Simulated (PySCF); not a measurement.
A PySCF script (with the pyscf-properties extension) for the NMR shieldings of C5H6GaN, on a GFN2-xTB geometry:

```python
import basis_set_exchange as bse
import numpy as np
from pyscf import gto, dft
from pyscf.prop import nmr

atoms = """
C    -1.209847   -2.522988    1.077145
C    -1.246460   -1.673635    0.218683
Ga   -1.327738   -0.303516   -1.163029
N     0.358705    1.334690   -0.387792
C    -0.753983    1.677723   -0.437772
C    -2.144039    1.601861   -0.698385
C    -2.624581    2.506771   -1.831329
H    -1.165124   -3.262571    1.828994
H    -0.801412   -0.514529   -2.596085
H    -2.728049    1.727341    0.217397
H    -2.025958    2.337083   -2.729650
H    -3.666498    2.289219   -2.063937
H    -2.544885    3.560673   -1.558561
"""
names = dict.fromkeys(["C", "Ga", "N", "H"], "pcSseg-1")
basis = {el: gto.basis.parse(bse.get_basis(n, elements=[el], fmt="nwchem")) for el, n in names.items()}
mol = gto.M(atom=atoms, basis=basis, charge=0, verbose=0)
mf = dft.RKS(mol, xc="PBE0")
mf.grids.level = 2
mf.grids.alignment = dft.numint.BLKSIZE   # the property module wants whole blocks of grid points
mf.conv_tol = 1e-9
mf.kernel()

calc = nmr.RKS(mf)   # GIAO
C = mf.mo_coeff
Co = C[:, mf.mo_occ > 0]
resp = mf.gen_response(singlet=True, hermi=2)
def vind(x):   # induced exchange potential for any number of trial vectors
    d = np.einsum("pi,xij,qj->xpq", C, 2 * x.reshape(-1, C.shape[1], Co.shape[1]), Co, optimize=True)
    return np.einsum("xpq,pi,qj->xij", resp(d - d.transpose(0, 2, 1)), C, Co, optimize=True).ravel()
mo1, _ = nmr.rhf.solve_mo1(calc, with_cphf=vind)
sigma = calc.kernel(mo1)
for i, s in enumerate(sigma):   # ppm
    print("%2d %-2s %9.2f" % (i, mol.atom_pure_symbol(i), np.trace(s) / 3))
```

Task: What are the results?

Result: 
```
 0 C      86.23
 1 C      94.52
 2 Ga   1608.93
 3 N     -34.97
 4 C      54.01
 5 C     166.07
 6 C     171.80
 7 H      30.14
 8 H      27.08
 9 H      29.03
10 H      30.17
11 H      30.16
12 H      29.82
```

These numbers come from an equivalent density-fitted implementation of the same equations, which agrees with the script to about 0.01 ppm for H and up to a few tenths of a ppm for heavy atoms, so last digits may differ.

Relativistic effects, spin–orbit coupling among them, are left out; they matter for Ga and for the light atoms bonded to it.

Size and cost of the density-fitted run: 173 basis functions, 61 s wall time on 1 thread of an Arm Neoverse N1, shared host; peak memory 0.94 GiB.
